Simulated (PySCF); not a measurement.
Radial density of No⁷⁹⁺ (nobelium, charge +79)

B2PLYP, [Ar] 3d5, high-spin 6S determinant. Computed with PySCF 2.14 in an even-tempered Gaussian basis (16 s from 28 bohr⁻², ratio 2.5; 10 p from 37 bohr⁻², ratio 2.5; 7 d from 37 bohr⁻², ratio 2.5; 4 f from 140 bohr⁻², ratio 2.7; 3 g from 200 bohr⁻², ratio 2.7), with no relativity, point nucleus.

```csv
r (bohr),4πr²ρ (e/bohr),4πr²(ρα − ρβ)
0.000251,0.5753,0.0000
0.000422,1.572,0.0000
0.000710,4.193,-0.0001
0.00119,10.75,-0.0003
0.00201,25.76,-0.0008
0.00338,55.16,-0.0016
0.00568,98.08,-0.0024
0.00956,130.3,0.0059
0.0161,124.5,0.1456
0.0270,138.4,1.6861
0.0455,175.3,11.8883
0.0765,113.4,39.3612
0.129,115.7,38.1916
0.216,21.93,4.8054
0.364,0.1885,0.0368
```

A non-relativistic calculation at this Z misses sizeable relativistic shifts. Spin-orbit coupling, which splits the p, d and f shells strongly at this Z, is absent. Spin-orbit coupling is strong in this species (close to jj coupling), so the high-spin LS determinant is a model state, not a physical level.

**Question.** Where is the radial spin density 4πr²(ρα − ρβ) most negative, and why is it negative at all?

**Answer.** Around r = 0.00568 bohr, down to -0.0024 e/bohr: exchange with the open shell polarises the paired shells in an unrestricted calculation.
